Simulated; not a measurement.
Reactions of `BC=[CH][AlH][SiH3]`.

Calculated with an electronic-structure code (gas phase, PBE0-D4/def2-TZVP geometries, no zero-point term in ΔE). CBS: MP2 limit from def2 TZ/QZ plus the TZ coupled-cluster correction, frozen cores. This one scheme is used for every species, atoms too. Double bonds are as drawn, so ΔE can hold a change between cis and trans. Functionals use def2-TZVPP. Open shells (•) are unrestricted, without spin–orbit coupling. Spin–orbit coupling would lower the free atoms: a little for Al, B, C, Si. For Se outer-core shells are correlated without core-valence functions, so the limit isn't a true one: a few kJ/mol of doubt a bond, and 10 to 20 or more in all where bonds break to atoms. Scalar relativity is left out up to krypton. One conformer a species, not always the lowest. Close contacts that the SMILES don't draw, and that count in the energies: H···Al 1.82 Å in `[AlH2][SiH2][O][AlH][SiH3]`; H···Al 2.01 Å in `[AlH2][S][AlH][SiH3]`.

```tsv
reaction	CCSD(T)/CBS(def2) (eV)
`B/C=[CH]/[AlH][SiH3]` + HCl → `[SiH3][AlH][Cl]` + `BC=C`	?
`B/C=[CH]/[AlH][SiH3]` + H₂ → `BC=C` + `[AlH2][SiH3]`	?
`B/C=[CH]/[AlH][SiH3]` + `[SiH3][SeH]` → `B/C=C/[Se][SiH3]` + `[AlH2][SiH3]`	0.33
`B/C=[CH]/[AlH][SiH3]` + `[AlH2][SiH2]O[SiH3]` → `[AlH2][SiH2][O][AlH][SiH3]` + `B/C=C/[SiH3]`	-1.10
`B/C=[CH]/[AlH][SiH3]` + NH₃ → `[NH2][AlH][SiH3]` + `BC=C`	-1.02
`B/C=[CH]/[AlH][SiH3]` → `[AlH2]/[CH]=C/B[SiH3]`	0.25
`B/C=[CH]/[AlH][SiH3]` → `[AlH2][C]1([SiH3])BC1`	-0.11
`B/C=[CH]/[AlH][SiH3]` + PH₃ → `[SiH3][AlH][PH2]` + `BC=C`	-0.53
`B/C=[CH]/[AlH][SiH3]` + `[AlH2][SH]` → `[AlH2][S][AlH][SiH3]` + `BC=C`	?
`B/C=[CH]/[AlH][SiH3]` → Al• + B• + 2 C• + 8 H• + Si•	45.55
```

(1) Fill in the missing values. (An estimate is asked.)

Largest T1 diagnostic: 0.018, for Al•.

Results:

(1) The program gave: `B/C=[CH]/[AlH][SiH3]` + HCl → `[SiH3][AlH][Cl]` + `BC=C`: -1.74 eV; `B/C=[CH]/[AlH][SiH3]` + H₂ → `BC=C` + `[AlH2][SiH3]`: -0.14 eV; `B/C=[CH]/[AlH][SiH3]` + `[AlH2][SH]` → `[AlH2][S][AlH][SiH3]` + `BC=C`: -1.36 eV.

Wall times of runs on species here (2 to 13 atoms): PBE0-D4/def2-TZVPP single point (19 runs), 0.05 to 8.5 s each; PBE0-D4/def2-TZVP relaxation (19 runs), 0.15 s to 2.3 min each; CCSD(T)/def2-TZVPP single point (19 runs), 0.1 s to 15 min each; PBE0-D4/def2-TZVP vibrational analysis (14 runs), 0.15 s to 5 min each. They ran on 2 to 4 threads of various AMD EPYC and Arm Neoverse processors (where recorded). Some hosts were shared, and the program was a development build.
